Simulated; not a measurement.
Input (CCSD(T)/def2-SVPD):

Input:
```yaml
crystal:
  periodic: [false, false, false]
  atoms:
    - {symbol: K, position_ang: [-0.00000000, -0.00000000, -1.34814124]}
    - {symbol: Cl, position_ang: [0.00000000, 0.00000000, 1.50674609]}
basis:
  gaussian:
    orbitals: def2-SVPD
total_charge: -1
magnetization: {spin_polarized: true, initial_magnetization: 1}
correlation: {method: ccsd_t, electrons: outside_noble_gas}
```

Output:

```
Functional definition: HF
integrals: 0.03 GiB planned
504 factors; integrals over basis functions are off by at most 7.0e-4 eV
mean field: 0.15 GiB planned
mean field evaluation 1: about -28803.8783 eV, gradient 7.5e0 eV
mean field evaluation 2: about -28803.9918 eV, gradient 7.0e0 eV
mean field evaluation 4: about -28804.4523 eV, gradient 8.4e-1 eV
mean field evaluation 8: about -28804.4948 eV, gradient 1.1e-1 eV
mean field evaluation 16: about -28804.4951 eV, gradient 4.1e-6 eV
mean field evaluation 32: about -28804.4932 eV, gradient 3.0e-1 eV
mean field evaluation 64: about -28802.8717 eV, gradient 8.5e-1 eV
mean field evaluation 96: about -28802.6230 eV, gradient 1.8e-1 eV
mean field evaluation 128: about -28803.3003 eV, gradient 4.6e-1 eV
mean field -28804.49513387 eV, -1058.5456717818 hartree, gradient 4.1e-6 eV, S^2 0.750059; 6 other end points of the search recorded, 0 dependent functions left out
determinant -28804.49513387 eV, -1058.5456717818 hartree, with singles and doubles -28809.06787300 eV, -1058.7137168451 hartree
determinant -28803.42228421 eV, -1058.5062452839 hartree, with singles and doubles -28807.99781187 eV, -1058.6743928241 hartree
determinant -28802.75901526 eV, -1058.4818705995 hartree, with singles and doubles -28807.41818269 eV, -1058.6530918443 hartree
14 core orbitals not correlated
reference -28804.49513387 eV, -1058.5456717818 hartree; 5, 4 occupied and 35, 36 virtual orbitals, 504 factors
second order -4.25720829 eV of doubles, -0.00000000 eV of singles
coupled cluster: 0.10 GiB planned
cycle   1  -4.57334695 eV  change   -3.1e-2 eV  update   1.1e-2
cycle   2  -4.57656694 eV  change   -3.2e-3 eV  update   3.9e-3
cycle   3  -4.57746594 eV  change   -9.0e-4 eV  update   1.9e-3
cycle   4  -4.57771694 eV  change   -2.5e-4 eV  update   7.6e-4
cycle   5  -4.57777144 eV  change   -5.5e-5 eV  update   3.2e-4
cycle   6  -4.57775803 eV  change    1.3e-5 eV  update   1.1e-4
cycle   7  -4.57774770 eV  change    1.0e-5 eV  update   3.8e-5
cycle   8  -4.57774694 eV  change    7.6e-7 eV  update   1.1e-5
cycle   9  -4.57774697 eV  change   -3.2e-8 eV  update   3.9e-6
perturbative correction -0.10896086 eV, -0.0040042379 hartree
Total energy: -28809.18184171 eV, -1058.7179051181 hartree
```
